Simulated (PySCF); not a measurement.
**Spin states of CsAt**

Unrestricted PBE0; Cs def2-SVP with ECP46, At def2-SVP with ECP60; scalar-relativistic core potentials (PySCF 2.14). Outer shells of the fragments: Cs 6s1; At 5d10 6s2 6p5.

Followed along the bond (rough minima from three points):

| 2Ms+1 | unpaired | ⟨S²⟩ at the start | R at minimum (Å) | Te (eV) |
| --- | --- | --- | --- | --- |
| 1 | none | 0.00 | 3.48 | 0.00 |
| 3 | σ ↑, π ↑ | 2.00 | none in the scan | ≤ 3.29 |

Solutions found at the starting distance of 3.630 Å, counted from the lowest of them; the search is not exhaustive and high or unbound solutions are not listed, so other states can lie among these:

```
2Ms+1  unpaired   term  E (eV)  ⟨S²⟩  ⟨Lz²⟩   μ (D)
    1      none    ¹Σ⁺    0.00  0.00   0.00  -12.63
    3  σ ↑, π ↑     ³Π    3.36  2.00   1.01    1.21
    1  σ ↑, π ↓  mixed    3.38  1.00   1.01    1.57
    3      σ ↑↑    ³Σ⁺    3.52  2.00   0.00    1.53
    3      π ↑↑  mixed    4.48  2.00   2.00    1.45
    3      π ↑↑  mixed    4.54  2.00   2.00    2.71
    3  σ ↑, π ↑     ³Π    4.75  2.00   1.00    2.96
```

A term symbol is given only where ⟨S²⟩ and ⟨Lz²⟩ are close to those of a pure state; real π, δ and φ orbitals otherwise mix terms. A positive dipole means Cs(−)At(+).

These are scalar-relativistic numbers at best; spin–orbit coupling would shift them, the dissociation energy most. Counting both spins, an empty level lies below a filled one in some of these solutions, because spin and occupation are held.

The PySCF run behind this (2 atoms in its input) took 9.8 s on one thread (processor not recorded).
